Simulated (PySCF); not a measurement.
## AcCl₄⁻: breathing scan

These are results of B3LYP/[Ac Stuttgart RSC 1997 with ECP60, Cl def2-SVP], scalar-relativistic core potentials, density fitting, no spin–orbit coupling, PySCF, not measurements.

Rigid scan from the singlet minimum (Ac–Cl 2.772 Å (×4); Cl–Ac–Cl 109.5° (×6)). Coordinate: all bonds to the central atom scaled together. Energies in kJ/mol from the minimum.

Q: Predict the curve at 0.88, 0.92, 0.96, 1.00, 1.04, 1.08, 1.14, 1.22, 1.35.

A: 
```
scale of all bonds to the centre  E (kJ/mol)
                            0.88       292.3
                            0.92       113.7
                            0.96        25.2
                            1.00         0.0
                            1.04        19.5
                            1.08        68.8
                            1.14       177.6
                            1.22       354.6
                            1.35       657.0
```

At long bonds a restricted determinant can lie too high, and another spin state can fall below this curve.

The basis has no diffuse functions, which an anion would want. No spin–orbit coupling is included, which matters more the heavier the element.

Other isomers or separated fragments may lie lower.

The PySCF run behind this (5 atoms in its input) took 46 s (wall time) on 8 threads (processor not recorded).
